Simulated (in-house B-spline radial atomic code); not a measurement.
Whole-atom quantities along the 34-electron series, configuration [Ar] 3d10 4s2 4p4. Breit and QED terms are first order and not part of the total energy; the density at the nucleus is averaged over the nuclear charge. Computed with a B-spline radial code for spherical atoms: Dirac-Hartree-Fock, average of the configuration, finite nuclei.

```json
{"ion": "No68+", "Z": "102", "E/Z² (Eh)": "-3.1316", "Σ<r²> (bohr²)": "0.7784", "n(0)/Z³ (bohr⁻³)": "11.665", "Lamb diamagnetic shielding (ppm)": "14089.1", "repulsion over attraction": "0.057859", "Breit energy (eV)": "1375.22", "self-energy (eV)": "1467.8", "vacuum polarisation (eV)": "-410.34", "Dirac less non-relativistic energy (Eh)": "-3901.66"}
{"ion": "Lr69+", "Z": "103", "E/Z² (Eh)": "?", "Σ<r²> (bohr²)": "?", "n(0)/Z³ (bohr⁻³)": "?", "Lamb diamagnetic shielding (ppm)": "?", "repulsion over attraction": "?", "Breit energy (eV)": "?", "self-energy (eV)": "?", "vacuum polarisation (eV)": "?", "Dirac less non-relativistic energy (Eh)": "?"}
{"ion": "Rf70+", "Z": "104", "E/Z² (Eh)": "-3.1617", "Σ<r²> (bohr²)": "0.73683", "n(0)/Z³ (bohr⁻³)": "12.971", "Lamb diamagnetic shielding (ppm)": "14626.6", "repulsion over attraction": "0.056234", "Breit energy (eV)": "1477.73", "self-energy (eV)": "1610.28", "vacuum polarisation (eV)": "-466.42", "Dirac less non-relativistic energy (Eh)": "-4298.2"}
{"ion": "Db71+", "Z": "105", "E/Z² (Eh)": "-3.1772", "Σ<r²> (bohr²)": "0.71709", "n(0)/Z³ (bohr⁻³)": "13.726", "Lamb diamagnetic shielding (ppm)": "14906.7", "repulsion over attraction": "0.055429", "Breit energy (eV)": "1531.53", "self-energy (eV)": "1687.05", "vacuum polarisation (eV)": "-497.61", "Dirac less non-relativistic energy (Eh)": "-4510.23"}
{"ion": "Sg72+", "Z": "106", "E/Z² (Eh)": "-3.1929", "Σ<r²> (bohr²)": "0.69801", "n(0)/Z³ (bohr⁻³)": "14.535", "Lamb diamagnetic shielding (ppm)": "15194.7", "repulsion over attraction": "0.054629", "Breit energy (eV)": "1587.1", "self-energy (eV)": "1767.92", "vacuum polarisation (eV)": "-531.04", "Dirac less non-relativistic energy (Eh)": "-4731.83"}
{"ion": "Bh73+", "Z": "107", "E/Z² (Eh)": "?", "Σ<r²> (bohr²)": "?", "n(0)/Z³ (bohr⁻³)": "?", "Lamb diamagnetic shielding (ppm)": "?", "repulsion over attraction": "?", "Breit energy (eV)": "?", "self-energy (eV)": "?", "vacuum polarisation (eV)": "?", "Dirac less non-relativistic energy (Eh)": "?"}
{"ion": "Hs74+", "Z": "108", "E/Z² (Eh)": "-3.2253", "Σ<r²> (bohr²)": "0.66169", "n(0)/Z³ (bohr⁻³)": "16.364", "Lamb diamagnetic shielding (ppm)": "15796.6", "repulsion over attraction": "0.053042", "Breit energy (eV)": "1703.86", "self-energy (eV)": "1942.1", "vacuum polarisation (eV)": "-605.51", "Dirac less non-relativistic energy (Eh)": "-5205.85"}
{"ion": "Mt75+", "Z": "109", "E/Z² (Eh)": "-3.2419", "Σ<r²> (bohr²)": "0.64442", "n(0)/Z³ (bohr⁻³)": "17.25", "Lamb diamagnetic shielding (ppm)": "16109.4", "repulsion over attraction": "0.052261", "Breit energy (eV)": "1765.06", "self-energy (eV)": "2034.98", "vacuum polarisation (eV)": "-646.16", "Dirac less non-relativistic energy (Eh)": "-5457.95"}
{"ion": "Ds76+", "Z": "110", "E/Z² (Eh)": "-3.2588", "Σ<r²> (bohr²)": "0.62769", "n(0)/Z³ (bohr⁻³)": "18.246", "Lamb diamagnetic shielding (ppm)": "16432.6", "repulsion over attraction": "0.051482", "Breit energy (eV)": "1828.39", "self-energy (eV)": "2134.41", "vacuum polarisation (eV)": "-690.04", "Dirac less non-relativistic energy (Eh)": "-5721.89"}
```

(1) Fill in the row of Lr69+.

(2) Fill in the row of Bh73+.

(3) With what power of Z does the column «self-energy (eV)» change over this range?

## Answers

(1) E/Z² (Eh): -3.1465; Σ<r²> (bohr²): 0.75725; n(0)/Z³ (bohr⁻³): 12.265; Lamb diamagnetic shielding (ppm): 14354; repulsion over attraction: 0.057045; Breit energy (eV): 1425.63; self-energy (eV): 1537.28; vacuum polarisation (eV): -437.3; Dirac less non-relativistic energy (Eh): -4095.33.

(2) E/Z² (Eh): -3.2089; Σ<r²> (bohr²): 0.67955; n(0)/Z³ (bohr⁻³): 15.402; Lamb diamagnetic shielding (ppm): 15491; repulsion over attraction: 0.053834; Breit energy (eV): 1644.5; self-energy (eV): 1853.2; vacuum polarisation (eV): -566.88; Dirac less non-relativistic energy (Eh): -4963.45.

(3) A fit of the logarithm of its size against log Z from Z = 102 to 110 has slope 4.96. One-loop self-energy scales as Z⁴F(Zα), with F falling from low Z to about Z = 90.

Time and hardware: 18 timed runs behind this took 0.04 to 0.69 s of wall time each (median 0.24 s), on one thread (processor not recorded).
